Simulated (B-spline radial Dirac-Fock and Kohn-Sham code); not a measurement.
**Relativistic shifts of the levels of Lr⁸⁰⁺**

System: lawrencium as Lr⁸⁰⁺, [Ar] 3d5.

Both columns are ΔSCF binding energies of the configuration average from a radial B-spline solver: non-relativistic Hartree-Fock with a point nucleus, and Dirac-Fock with a finite nucleus and the Coulomb interaction alone, averaged over the two j levels with weights 2j+1.

| shell | Hartree-Fock (eV) | Dirac-Fock (eV) | shift (eV) | shift (%) |
| --- | --- | --- | --- | --- |
| 1s | 134239.9 | 160897.1 | +26657.16 | +19.86 |
| 2s | 29140.7 | 36889.2 | +7748.50 | +26.59 |
| 2p | 28507.5 | 31354.5 | +2847.06 | +9.99 |
| 3s | 11673.8 | 13973.8 | +2300.02 | +19.70 |
| 3p | 11384.9 | 12382.8 | +997.95 | +8.77 |
| 3d | 10939.9 | 11078.0 | +138.15 | +1.26 |

Relativity binds 1s, 2s, 2p, 3s, 3p, 3d more strongly, among those listed most of all 2s in relative terms.

Values without a named source are computed, but for edge energies of neutral atoms, which are taken from tables.
